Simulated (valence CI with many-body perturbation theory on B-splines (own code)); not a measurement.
Values are calculated unless marked as measured or tabulated.
**No XCVIII: input, log and results**

Method: valence CI with perturbative core correlation (CI+MBPT): three valence electrons over a frozen Dirac-Fock core [He], a basis of 6 s, 6 p, 5 d, 3 f, 1 g functions for each j, with the two-electron term Σ2, the three-electron term Σ3, Breit, model QED; selected single and double excitations, second order for the rest, scaled by the run's own slope (own B-spline code, finite nucleus).

Command, and the settings that its task file holds:

```sh
python run_cv.py task.json out
```

```
atom No  Z=102  mass_number=259  rms_radius_fm=5.8989
core [He]
valence 2s2 2p1
avg = 1
basis = S
breit = 1
cap = 10000
capref = 1200
cscale = 1
de = 0.0
dress = 0
eps = 2e-08
extrap = 1
h = 0.27
hh = 1
l2 = 3
lcore = 6
maxit = 60
n2 = 5
natural = 1
nlev = 20
nno = [3, 3, 3, 2, 1]
nroot = 26
nsp = [3, 3, 2, 1, 0]
pt2 = 1
qed = 1
rpa = 1
s1 = 0
s2 = 1
s3 = 1
screen = 1
tol = 2e-05
whole = 1
```

It took 7.2 s on 1 thread of Arm Neoverse N1 (shared host).

Log. The first blocks belong to the next ion, which gives the ionisation energy. Fields: 2J, parity (1 odd), roots, reference size, generating configurations, candidates as configurations/state functions, variational space P, stored matrix elements, Davidson steps; e2 is the range of second-order energies in hartree. The first line gives the box (bohr), its intervals, the orbitals and the steps of their self-consistent field. Window is the range of levels sought, series limit the energy at which the first omitted orbital would enter, core excitation an estimate of the first excitation out of the core, left out the lowest levels not solved, and shifts from estimates the range by which levels moved from their first estimate, all in cm⁻¹.

```
rmax 0.6 intervals 50 orbitals 36 references ['2s2 2p', '2s 2p2', '2p3'] scf 2 t 0.5
2J=0 par=0 roots 2 ref 15 generators 2 cand 92/92 P 107/107 nnz 0 it 0
   second order: generators 3 cand 0/0 e2 -0.00000 -0.00000
2J=0 par=1 roots 2 ref 11 generators 2 cand 73/73 P 84/84 nnz 0 it 0
   second order: generators 4 cand 0/0 e2 -0.00000 -0.00000
2J=2 par=1 roots 2 ref 28 generators 2 cand 188/188 P 215/215 nnz 0 it 0
2J=2 par=1 roots 2 ref 28 generators 2 cand 1/1 P 216/216 nnz 0 it 0
   second order: generators 2 cand 0/0 e2 -0.00000 -0.00000
reference levels 291, estimated 143, window 194663066 1/cm; series limit 284903364, core excitation 991436968
2J=1 par=1 roots 7 ref 32 generators 6 cand 88/114 P 1664/2443 nnz 0 it 4
2J=1 par=1 roots 7 ref 32 generators 6 cand 71/87 P 1681/2473 nnz 0 it 4
   second order: generators 11 cand 127/158 e2 -0.00000 -0.00000
2J=1 par=0 roots 8 ref 34 generators 7 cand 100/121 P 1703/2522 nnz 8.1e+05 it 3
2J=1 par=0 roots 8 ref 34 generators 7 cand 82/95 P 1718/2547 nnz 8.3e+05 it 4
   second order: generators 11 cand 67/70 e2 -0.00000 -0.00000
2J=3 par=1 roots 6 ref 47 generators 7 cand 446/830 P 1498/2977 nnz 1.2e+06 it 4
2J=3 par=1 roots 6 ref 47 generators 8 cand 392/814 P 1524/3031 nnz 1.2e+06 it 4
   second order: generators 11 cand 491/1044 e2 -0.00000 -0.00000
2J=3 par=0 roots 5 ref 45 generators 6 cand 563/1101 P 1455/2932 nnz 1.2e+06 it 4
2J=3 par=0 roots 5 ref 45 generators 6 cand 374/714 P 1480/2976 nnz 1.2e+06 it 3
   second order: generators 8 cand 349/670 e2 -0.00000 -0.00000
2J=5 par=0 roots 3 ref 39 generators 4 cand 532/1306 P 1394/3030 nnz 1.3e+06 it 4
2J=5 par=0 roots 3 ref 39 generators 4 cand 332/814 P 1424/3109 nnz 1.3e+06 it 3
   second order: generators 6 cand 302/735 e2 -0.00000 -0.00000
2J=5 par=1 roots 2 ref 36 generators 2 cand 379/834 P 1348/2970 nnz 1.3e+06 it 4
2J=5 par=1 roots 2 ref 36 generators 3 cand 339/821 P 1374/3038 nnz 1.3e+06 it 3
   second order: generators 4 cand 313/753 e2 -0.00000 -0.00000
left out: unestimated 309485223, estimated 211274041, shifts from estimates -0 to 4
operators 0.2
```

The Davidson iterations converged. The settings are bad on purpose, so the numbers may not be properties of the ion.

No measured spectrum was set against this ion. As an estimate, large intervals hold to a few tenths of a per cent, small ones and those within an open d or f shell to about a per cent.

| Quantity | Value |
| --- | --- |
| Valence energy | -4626.175 hartree |
| Ionisation energy | 41188 eV (NIST: 41200 ± 400 eV (theoretical)) |
| Reference configurations for the orbitals | 2s2 2p, 2s 2p2, 2p3 |
| Radial orbitals | 36 |
| Box radius | 0.5956 bohr |
| Largest variational space | 3109 |
| Lowest levels | (2s^2 2p1/2) J=1/2 0.00, (2s 2p1/2^2) J=1/2 3922.6, (2s^2 2p3/2) J=3/2 55526, (2s 2p1/2 2p3/2) J=3/2 [a] 58260, (2s 2p1/2 2p3/2) J=5/2 58588, (2s 2p1/2 2p3/2) J=3/2 [b] 59610, (2s 2p1/2 2p3/2) J=1/2 59635, (2p1/2^2 2p3/2) J=3/2 63580, (2s 2p3/2^2) J=5/2 113970, (2s 2p3/2^2) J=1/2 115390, (2s 2p3/2^2) J=3/2 115400, (2p1/2 2p3/2^2) J=3/2 118420, (2p1/2 2p3/2^2) J=5/2 118550, (2p1/2 2p3/2^2) J=1/2 119350 × 10³ cm⁻¹ |

Levels are named by their leading jj configuration (3d3/2^4 stands for four electrons in 3d with j = 3/2), which in mixed levels can hold well under half, so a name can repeat and another be missing. Letters in brackets count levels of one name in rising energy.
